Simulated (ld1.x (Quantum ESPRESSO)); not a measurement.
**Scattering properties, ultrasoft potential for H**

hydrogen, ultrasoft, made with ld1.x (Quantum ESPRESSO) 7.5 (PW91, scalar-relativistic). Core none, reference 1s1. Waves: 1s (bound): rcut 0.70, rcutus 0.85 bohr; 1s channel at 0.9 Ry: rcut 0.70, rcutus 0.85 bohr; 2p channel at 0.05 Ry: rcut 0.60, rcutus 0.80 bohr; 2p channel at 1.75 Ry: rcut 0.60, rcutus 0.80 bohr. Local part: all-electron potential smoothed inside 0.70 bohr (lloc = -1). Core correction: none. Augmentation charge: PSQ, inside the norm-conserving radii.

The phase is arctan(r·u′/u) with u = r·R(r), unwrapped; energies in Ry, scanned from -2 to 5 Ry. A pole is an energy at which the radial function vanishes at the test radius. The pseudo phase is shifted by a multiple of π to meet the all-electron one at the reference energy, and phase errors are pseudo minus all-electron; the curves can meet again beyond the range given. Levels narrower than the energy grid can be missing from the lists of poles.

For each channel, where are the poles, and over which energies does the pseudopotential scatter like the atom?

| channel | radius (bohr) | reference energy (Ry) | poles, all-electron | poles, pseudo | unbroken range about the reference energy with phases within 0.05 rad | phase error 1 Ry above the reference energy (rad) |
| --- | --- | --- | --- | --- | --- | --- |
| s | 0.94 | -0.48 | none | none | the whole range | +0.000 |
| p | 0.94 | 0.05 | none | none | the whole range | +0.000 |

Phases in the p channel:

| E (Ry) | all-electron | pseudo |
| --- | --- | --- |
| -2.00 | 1.107 | 1.107 |
| -1.52 | 1.088 | 1.088 |
| -1.04 | 1.068 | 1.068 |
| -0.56 | 1.045 | 1.045 |
| -0.08 | 1.019 | 1.019 |
| 0.40 | 0.991 | 0.991 |
| 0.88 | 0.959 | 0.959 |
| 1.36 | 0.922 | 0.922 |
| 1.84 | 0.879 | 0.879 |
| 2.32 | 0.830 | 0.830 |
| 2.80 | 0.773 | 0.773 |
| 3.28 | 0.707 | 0.707 |
| 3.76 | 0.628 | 0.628 |
| 4.24 | 0.536 | 0.536 |
| 4.72 | 0.427 | 0.427 |

Run time: the run behind this took 0.31 s (wall time) on one thread (processor not recorded).
